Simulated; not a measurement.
CH4ClInOS, SMILES `C[O][In]([SH])[Cl]`. The species carries charge 0 and has multiplicity 1. Correlated methods include outer-core shells of In, which these sets cover unevenly. In: def2 effective core potential.

| atom | x (Å) | y (Å) | z (Å) |
| --- | --- | --- | --- |
| C1 | -0.849 | 0.951 | 1.130 |
| O2 | -0.746 | 0.248 | -0.086 |
| In3 | 0.891 | -0.687 | -0.641 |
| S4 | 0.992 | -1.881 | -2.664 |
| Cl5 | 2.681 | -0.504 | 0.820 |
| H6 | -1.206 | 1.967 | 0.931 |
| H7 | -1.574 | 0.457 | 1.788 |
| H8 | 0.099 | 1.029 | 1.676 |
| H9 | -0.287 | -1.580 | -2.955 |

**Question.** Give the diagnostics of a CCSD(T)/def2-TZVPP run (frozen core). (An estimate is asked.)

**Answer.** The calculation gave: T1 = 0.0150, largest single amplitude 0.030, largest double 0.030, (T) share of the correlation energy 3.8 %, 10 CCSD cycles. The RHF solution is stable towards an unrestricted one. T1 lies under the customary mark of 0.02 for closed shells.
